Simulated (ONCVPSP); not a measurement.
**What one change does to a pseudopotential (mendelevium, ONCV)**

ONCVPSP 4.0.1 input, shortened (lines: element, Z, core and valence counts, functional; n l f; lmax; l rc ep ncon nbas qcut; lloc lpopt rc5 dvloc0; l nproj debl; icmod fcfact rcfact), PBE, scalar-relativistic:

```
  Md 101.00   13    4        4      upf
    1    0    2.00
    2    0    2.00
    2    1    6.00
    3    0    2.00
    3    1    6.00
    3    2   10.00
    4    0    2.00
    4    1    6.00
    4    2   10.00
    4    3   14.00
    5    0    2.00
    5    1    6.00
    5    2   10.00
    5    3   13.00
    6    0    2.00
    6    1    6.00
    7    0    1.00
    3
    0    2.15    0.00    5    8    6.50
    1    1.85    0.00    4    9    6.80
    2    1.65    0.08    3    7    5.90
    3    1.55    0.00    4    9   11.00
    4    5    1.50    0.00
    0    2    3.50
    1    2    4.00
    2    2    1.70
    3    3    1.80
    0    0.00    0.00
```

In the d channel the program set the typed energies aside and used 0.050, 1.750 Ha.

Change: local potential polynomial inside 1.50 bohr (lpopt 5, dvloc0 4.5 Ha).

Cutoffs: the cutoffs (Ha) at which the residual kinetic energy of the hardest occupied pseudo-wave falls to 1 and 0.1 mHa per electron; they do not see the model core or the augmentation charge, which bear on the density cutoff. Errors are all-electron minus pseudo energies relative to the spin-unpolarised reference configuration.

Task: How do hardness, ghosts and transferability respond?

Result: The potential gets neither clearly harder nor softer (50 Ha and 55 Ha → 50 Ha and 55 Ha); the errors of the 4 common tests hardly move; the range in which the s phases agree widens (upper end 3.2 → 4.6); neither file shows a bound ghost.

```csv
quantity,base,changed
"cutoff, loose",50 Ha,50 Ha
"cutoff, tight",55 Ha,55 Ha
bound ghosts,none,none
GHOST(+) flags under 300 eV,"s at 90.4 eV, p at 217.7 eV",s at 202.0 eV
"error for 5f13 6s2 6p6 7s2, meV [ΔE -6.81 eV]",+5.4,+4.8
"error for 5f13 6s2 6p6 7s0, meV [ΔE 12.78 eV]",-8.6,-8.4
"error for 5f12 6s2 6p6 7s0, meV [ΔE 40.74 eV]",+54,+51
"error for 5f13 6s2 6p5 7s2, meV [ΔE 23.63 eV]",-63,-63
s: phases at 2.19 bohr within 0.05 rad from the reference energy up to (Ha; the scan ends near 5),3.2,4.6
p: phases at 1.87 bohr within 0.05 rad from the reference energy up to (Ha; the scan ends near 5),to the end of the scan,to the end of the scan
d: phases at 1.67 bohr within 0.05 rad from the reference energy up to (Ha; the scan ends near 5),to the end of the scan,to the end of the scan
f: phases at 1.57 bohr within 0.05 rad from the reference energy up to (Ha; the scan ends near 5),to the end of the scan,to the end of the scan
```

Two timed runs behind this took 8.5 s of wall time each, on one thread (processor not recorded).
